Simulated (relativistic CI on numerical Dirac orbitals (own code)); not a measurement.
## Level scheme of Cf68+

Computed by Dirac-Coulomb-Breit CI, separate exchange-only KLI orbitals for each configuration, model QED (radiative potential, 1s self-energy scaled to tabulated hydrogen-like ionisation energies), unscaled Slater integrals (own radial code, finite nucleus).

CI space (outside the closed core [Ar]): 3d¹⁰4s², 3d¹⁰4s4p, 3d¹⁰4p², 3d¹⁰4s4d, 3d¹⁰4s4f, 3d¹⁰4d², 3d¹⁰4p4d, 3d¹⁰4f², 3d¹⁰4p4f, 3d¹⁰4d4f, 3d¹⁰4s5s, 3d¹⁰4s5p, 3d¹⁰4s5d, 3d¹⁰4s5f, 3d¹⁰4s5g, 3d¹⁰4s6s, 3d¹⁰4s6p, 3d¹⁰4s6d, 3d⁹4s²4p, 3d¹⁰4s6f, 3d¹⁰4s7s, 3d⁹4s²4d, 3d⁹4s²4f, 3d⁹4s²5s, 3d⁹4s²5p, 3d⁹4s²5d. Double excitations out of closed p, d and f shells are left out; levels of such configurations are missing from the list, as are those of other unlisted configurations, and high levels can miss mixing partners. These lack a partner that the ground configuration has and come out too high: 3d⁹4s²4p, 3d⁹4s²4d, 3d⁹4s²4f, 3d⁹4s²5s, 3d⁹4s²5p.

```
No.  Configuration  Term  J  E (10³ cm⁻¹)    %  Next component (%)  Landé g
  1        3d¹⁰4s²    ¹S  0           0.0  100                             
  2       3d¹⁰4s4p   ³P°  0        1189.5  100                             
  3       3d¹⁰4s4p   ³P°  1        1288.2   70              30 ¹P°    1.335
  4        3d¹⁰4p²    ³P  0        2702.5   68               32 ¹S         
  5       3d¹⁰4s4p   ³P°  2        4841.6  100                        1.489
  6       3d¹⁰4s4p   ¹P°  1        5044.4   70              30 ³P°    1.140
  7        3d¹⁰4p²    ³P  1        6267.7  100                        1.491
  8        3d¹⁰4p²    ¹D  2        6282.4   63               32 ³P    1.150
  9       3d¹⁰4s4d    ³D  1        6830.3  100                        0.489
 10       3d¹⁰4s4d    ³D  2        6894.8   69               28 ¹D    1.111
 11       3d¹⁰4s4d    ³D  3        7552.9  100                        1.323
 12       3d¹⁰4s4d    ¹D  2        7656.0   68               30 ³D    1.047
 13       3d¹⁰4p4d   ³F°  2        8079.9   75              20 ¹D°    0.751
 14       3d¹⁰4p4d   ³D°  1        8299.1   51              31 ¹P°    0.820
 15       3d¹⁰4p4d   ³P°  2        8924.3   48              35 ³D°    1.277
 16       3d¹⁰4p4d   ³F°  3        8932.2   48              29 ¹F°    1.100
 17       3d¹⁰4s4f   ³F°  2        9589.4  100                        0.658
 18       3d¹⁰4s4f   ³F°  3        9604.1   70              29 ¹F°    1.048
 19       3d¹⁰4s4f   ³F°  4        9804.7  100                        1.240
 20       3d¹⁰4s4f   ¹F°  3        9865.2   68              30 ³F°    1.019
 21        3d¹⁰4p²    ³P  2        9946.7   65               34 ¹D    1.315
 22        3d¹⁰4p²    ¹S  0       10052.8   68               32 ³P         
 23       3d¹⁰4p4f    ³G  3       10898.5   73               19 ¹F    0.815
 24       3d¹⁰4p4f    ³F  2       10978.6   46               31 ¹D    0.875
 25       3d¹⁰4p4f    ³D  3       11160.4   53               30 ³F    1.191
 26       3d¹⁰4p4f    ³G  4       11171.7   43               32 ¹G    1.075
 27       3d¹⁰4p4d   ³D°  2       11821.7   52              24 ¹D°    1.040
 28       3d¹⁰4p4d   ³P°  0       11860.4  100                             
 29       3d¹⁰4p4d   ³P°  1       11876.2   58              37 ³D°    1.090
 30       3d¹⁰4p4d   ³F°  3       11886.9   50              35 ¹F°    1.078
 31       3d¹⁰4p4d   ³F°  4       12459.0  100                        1.240
 32       3d¹⁰4p4d   ³P°  2       12534.3   45              42 ¹D°    1.222
 33       3d¹⁰4p4d   ³D°  3       12666.6   64              35 ¹F°    1.204
 34       3d¹⁰4p4d   ¹P°  1       12709.9   63              25 ³P°    1.060
 35        3d¹⁰4d²    ³F  2       13748.5   70               25 ¹D    0.774
 36        3d¹⁰4d²    ³P  0       13865.6   66               34 ¹S         
 37        3d¹⁰4d²    ³F  3       14418.1   79      11 3d¹⁰4p4f ³F    1.059
 38        3d¹⁰4d²    ¹G  4       14423.8   52      18 3d¹⁰4p4f ³G    1.031
 39        3d¹⁰4d²    ³P  2       14473.8   39               25 ¹D    1.095
 40        3d¹⁰4d²    ³P  1       14524.1  100                        1.491
 41       3d¹⁰4p4f    ³F  3       14570.7   33               27 ¹F    0.987
 42       3d¹⁰4p4f    ³D  2       14609.0   40               39 ³F    0.960
 43       3d¹⁰4p4f    ³D  1       14622.1  100                        0.491
 44       3d¹⁰4p4f    ³G  4       14674.3   38               33 ³F    1.103
 45       3d¹⁰4p4f    ³G  5       14779.1  100                        1.191
```

Energies count from the lowest computed level; ° marks odd parity.

The mean weight of the leading LS term, summed over parents, in these 45 levels is 70 %, and that of the leading jj configuration (from the same eigenvectors) 96 %, so jj coupling describes them better and the LS labels are nominal.

At this charge energies of transitions that change n are usually good to better than 1 %, and those within a shell (Δn = 0) to a few per cent.

LS names give the leading component of a level, which can be under half, so a name can repeat, a term be missing and a line seem to break the LS rules.

Time and hardware: the calculation behind this took 2.1 s (wall time) on one thread of Arm Neoverse V1. The host was shared, so the time is rough.
